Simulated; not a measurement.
`CCOC(=O)C(C)CC` + NH₃ → `CCC(C)N` + `CCOC=O`  (substitution at a C–C bond)

Program: an electronic-structure code. Geometries: PBE0-D4/def2-TZVP. ΔE: electronic, gas phase. CBS: MP2 limit from def2 TZ/QZ plus the TZ coupled-cluster correction, frozen cores. This one scheme is used for every species. Functionals use def2-TZVPP. Each species was taken in one conformer, which may not be the lowest.

`CCOC(=O)C(C)CC`:

Z-matrix (Å, degrees):
```
C
C 1 1.505
H 1 1.092 2 111.0
H 1 1.092 2 109.8 3 -119.7
H 1 1.092 2 111.0 3 120.6
O 2 1.431 1 107.8 3 -60.3
H 2 1.093 1 112.0 3 59.4
H 2 1.093 1 112.0 3 180.0
C 6 1.340 2 115.9 1 179.5
O 9 1.202 6 123.2 2 -0.1
C 9 1.510 6 111.7 2 179.2
C 11 1.526 9 110.0 6 -69.1
C 11 1.527 9 111.8 6 55.6
H 11 1.094 9 104.8 6 173.7
H 12 1.092 11 111.5 9 -56.2
H 12 1.092 11 110.8 9 64.5
H 12 1.092 11 110.0 9 -175.9
C 13 1.518 11 113.5 9 57.5
H 13 1.094 11 108.8 9 -65.5
H 13 1.095 11 107.7 9 179.4
H 18 1.093 13 111.4 11 -62.0
H 18 1.093 13 111.3 11 57.9
H 18 1.092 13 111.1 11 178.1
```

NH₃:

```xyz
4

N    -0.243    0.122    0.072
H    -0.264   -0.219   -0.881
H     0.536    0.765    0.141
H    -0.029   -0.669    0.667
```

`CCC(C)N`:

Z-matrix (Å, degrees):
```
C
C 1 1.518
H 1 1.094 2 111.1
H 1 1.093 2 111.8 3 120.4
H 1 1.092 2 111.4 3 -119.9
C 2 1.530 1 114.1 3 -57.7
H 2 1.098 1 109.9 3 -179.8
H 2 1.096 1 109.3 3 64.0
N 6 1.457 2 114.9 1 -60.0
C 6 1.517 2 110.9 1 176.4
H 6 1.098 2 107.7 1 58.3
H 9 1.015 6 110.0 2 -60.8
H 9 1.012 6 111.0 2 57.4
H 10 1.095 6 110.4 2 62.8
H 10 1.092 6 111.3 2 -56.6
H 10 1.091 6 110.6 2 -177.8
```

`CCOC=O`:

Cartesian coordinates in Å:
```
C -0.153 -0.949 0.975
C 0.554 0.298 0.505
O -0.320 1.133 -0.274
C -0.422 0.838 -1.567
O 0.146 -0.045 -2.140
H 0.511 -1.526 1.622
H -0.436 -1.577 0.130
H -1.049 -0.696 1.545
H 1.431 0.052 -0.096
H 0.855 0.927 1.342
H -1.117 1.545 -2.043
```

```json
{"species": "`CCOC(=O)C(C)CC`", "B2PLYP energy (Eh)": "-425.45472"}
{"species": "NH₃", "B2PLYP energy (Eh)": "-56.53655"}
{"species": "`CCC(C)N`", "B2PLYP energy (Eh)": "-213.68304"}
{"species": "`CCOC=O`", "B2PLYP energy (Eh)": "-268.28824"}
```

Task: Work out ΔE.

Result: ΔE = (-213.68304) + (-268.28824) − (-425.45472) − (-56.53655) = 0.01999 Eh = +52.5 kJ/mol. CCSD(T)/CBS gives +59.8 kJ/mol.

Largest T1 diagnostic among the species: 0.014.

The D4 term adds +8.0 kJ/mol with B3LYP and +5.5 kJ/mol with PBE0; it sums over pairs of atoms, weighted by their polarisabilities, and B3LYP, whose exchange is more repulsive, gets the larger term. In def2-TZVPP, CCSD(T) changes the Hartree–Fock value by +6.9 kJ/mol (the triples alone add +0.9 kJ/mol) and MP2 changes it by +10.0 kJ/mol. From PBE to PBE0 (25 % exact exchange), in def2-TZVPP and without D4, ΔE moves by +4.3 kJ/mol.

B3LYP here is the variant with VWN-RPA as its local correlation; programs differ in this.

Wall times of runs on species here (4 to 23 atoms): PBE0-D4/def2-TZVPP single point (4 runs), 0.46 to 9 s each on 2 to 5 threads, plus one NVIDIA H100 GPU for one of the runs; PBE0-D4/def2-TZVP relaxation (4 runs), 2.4 to 69 s each on 2 to 5 threads, plus one NVIDIA H100 GPU for one of the runs; CCSD(T)/def2-TZVPP single point (4 runs), 1.6 s to 11 min each on 2 to 5 threads, plus one NVIDIA H100 GPU for one of the runs; PBE0-D4/def2-TZVP vibrational analysis (2 runs), 7.5 s to 4 min each on 2 to 4 threads. They ran on various AMD EPYC, Arm Neoverse and Intel Xeon processors. The hosts and some GPUs were shared, and the program was a development build.
